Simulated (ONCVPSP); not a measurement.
## Building the ONCV potential for Cr (LDA (Perdew-Zunger), scalar-relativistic).

ONCVPSP 4.0.1 input, shortened (lines: element, Z, core and valence counts, functional; n l f; lmax; l rc ep ncon nbas qcut; lloc lpopt rc5 dvloc0; l nproj debl; icmod fcfact rcfact), LDA (Perdew-Zunger), scalar-relativistic:

```
  Cr 24.00    3    3        3      upf
    1    0    2.00
    2    0    2.00
    2    1    6.00
    3    0    2.00
    3    1    6.00
    3    2    4.00
    2
    0    1.15    0.00    5    8   11.70
    1    1.25    0.00    3    8   11.30
    2    2.10    0.00    4    9    7.00
    4    5    1.10    0.00
    0    1    2.20
    1    2    2.60
    2    2    3.00
    1    0.20    0.00
```

All-electron outer shells of the reference configuration (LDA (Perdew-Zunger), scalar-relativistic, ld1.x):

```json
{"shell": "3s", "level (eV)": "-94.79", "outermost node (bohr)": "0.36", "outermost maximum (bohr)": "0.78"}
{"shell": "3p", "level (eV)": "-66.44", "outermost node (bohr)": "0.33", "outermost maximum (bohr)": "0.80"}
{"shell": "3d", "level (eV)": "-23.14", "outermost node (bohr)": "–", "outermost maximum (bohr)": "0.82"}
```

Q: Does the generator finish with these settings?

A: Yes, a potential is produced and its reference levels are reproduced.

Q: Estimate the cutoffs (Ha) at which the residual kinetic energy of the hardest occupied pseudo-wave falls to 1 and 0.1 mHa per electron.

A: 51 Ha and 59 Ha.

Q: What does a ghost test show?

A: No bound ghost flagged; no localised positive-energy state flagged.

Q: Which valence shell sets the plane-wave cutoff?

A: 3s: 51 Ha for 1 mHa per electron, against 26 Ha for 3p.

Q: Tests: 3s2 3p6 3d5 4s1; 3s2 3p6 3d5; 3s2 3p6 3d3; 3s2 3p5 3d5 4s1. Which has the largest error in its energy relative to the reference configuration, and how large is it?

A: 3s2 3p5 3d5 4s1, with -307 meV (all-electron minus pseudo) on +27.99 eV.

The ONCVPSP run behind this took 3 s of wall time on one thread (processor not recorded).
